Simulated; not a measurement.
Species: Am91+. Configuration: [He] 2s1.75 3d0.25 (fractional occupations, a model configuration). Method: scalar-relativistic Kohn-Sham, exchange-only PBE, spin-unpolarised, spherical densities, finite nucleus; Fermi nuclear charge, rms radius 5.9048 fm; computed with a radial shooting solver on a logarithmic mesh with Libxc functionals. Some entries of the table are withheld. Estimate them.

orbital  occ.  eigenvalue (hartree)  r(max) (bohr)  <r^2> (bohr^2)
1s          2             -5089.269       0.007650             (1)
2s       1.75             -1287.855        0.04495        0.003310
3d       0.25             -476.6222        0.09389             (2)

Answer. 
(1) 1s <r^2> (bohr^2): 0.0002371
(2) 3d <r^2> (bohr^2): 0.01394

Timing: the calculation behind this took 0.05 s of wall time on one thread of Arm Neoverse N1. The host was shared with other jobs.
